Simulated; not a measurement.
Species: neutral oganesson. Configuration: [Rn] 5f14 6d8 7s2 7p6 6f2 (a chosen configuration; the ground configuration is not known).

Method: scalar-relativistic Kohn-Sham, exchange-only B88, spin-polarised, spherical densities, point nucleus; open shells are filled with parallel spins first (spin-orbit coupling, left out, can overturn this in heavy ions); computed with a radial shooting solver on a logarithmic mesh with Libxc functionals.

Energy parts (Ry):
| part | energy |
|---|---|
| total | -108970.8335 |
| kinetic | 158391.6677 |
| electron-nucleus | -303381.5223 |
| Hartree | 37531.2189 |
| exchange | -1512.1978 |

Orbitals (lengths in bohr, moments of r in powers of bohr; <r^-3> diverges for s and p1/2; r(90%) holds 90 % of the orbital's charge):
orbital  occ.  eigenvalue (Ry)  <r^-3>       <r>  r(90%)      <r^4>
1s up       1        -16618.12       -  0.008641  0.0168  4.149e-08
1s down     1        -16618.12       -  0.008641  0.0168  4.149e-08
2s up       1        -3487.064       -   0.03654  0.0583  4.841e-06
2s down     1        -3487.054       -   0.03654  0.0583  4.841e-06
2p up       3        -2465.291  151700   0.03877  0.0640  7.054e-06
2p down     3        -2465.281  151700   0.03877  0.0640  7.054e-06
3s up       1        -947.3414       -   0.09657   0.143  0.0001771
3s down     1        -947.3358       -   0.09657   0.143  0.0001771
3p up       3        -677.7740   40930    0.1093   0.164  0.0003035
3p down     3        -677.7687   40930    0.1093   0.164  0.0003035
3d up       5        -540.5999    3266    0.1015   0.157  0.0002506
3d down     5        -540.5916    3266    0.1015   0.157  0.0002506
4s up       1        -279.9862       -    0.2063   0.295   0.003300
4s down     1        -279.9762       -    0.2063   0.295   0.003300
4p up       3        -193.3997   12170    0.2386   0.344   0.006028
4p down     3        -193.3914   12170    0.2386   0.344   0.006027
4d up       5        -141.3666   922.0    0.2470   0.363   0.007378
4d down     5        -141.3568   922.0    0.2469   0.363   0.007377
4f up       7        -95.28746   216.2    0.2331   0.353   0.006479
4f down     7        -95.27779   216.2    0.2331   0.353   0.006478
5s up       1        -78.57577       -    0.4034   0.567    0.04577
5s down     1        -78.55439       -    0.4034   0.567    0.04577
5p up       3        -49.45032    3627    0.4781   0.675    0.09182
5p down     3        -49.43089    3627    0.4781   0.675    0.09179
5d up       5        -30.07717   247.7    0.5353   0.768     0.1516
5d down     5        -30.05760   247.7    0.5352   0.767     0.1513
6s up       1        -17.96364       -    0.7942    1.11     0.6766
6s down     1        -17.90350       -    0.7927    1.11     0.6712
5f up       7        -12.67509   45.69    0.6109   0.907     0.2922
5f down     7        -12.64620   45.79    0.6100   0.906     0.2897
6p up       3         -9.48035   854.0    0.9938    1.40      1.694
6p down     3         -9.36859   861.4    0.9918    1.40      1.685
6d up       5         -3.78684   44.07     1.263    1.82      4.799
6d down     3         -3.65744   44.06     1.267    1.83      4.886
7s up       1         -3.02665       -     1.693    2.39      14.40
7s down     1         -2.93242       -     1.705    2.41      14.84
7p up       3         -1.16391   131.1     2.384    3.43      60.72
7p down     3         -1.11492   127.4     2.397    3.45      61.62
6f up       2         -0.02456  0.5154     8.616    16.1      27980

The highest occupied level is 6f up at -0.334 eV. Spin moment in Bohr magnetons: 4. The density falls to 0.001 e/bohr^3 at r = 4.62 bohr. Summed over all electrons, <r^2> = 291.1 bohr^2, which gives a Langevin (diamagnetic) susceptibility term of -231 x 10^-6 cm^3/mol.

Time and hardware: the calculation behind this took 0.71 s of wall time on one thread (processor not recorded).
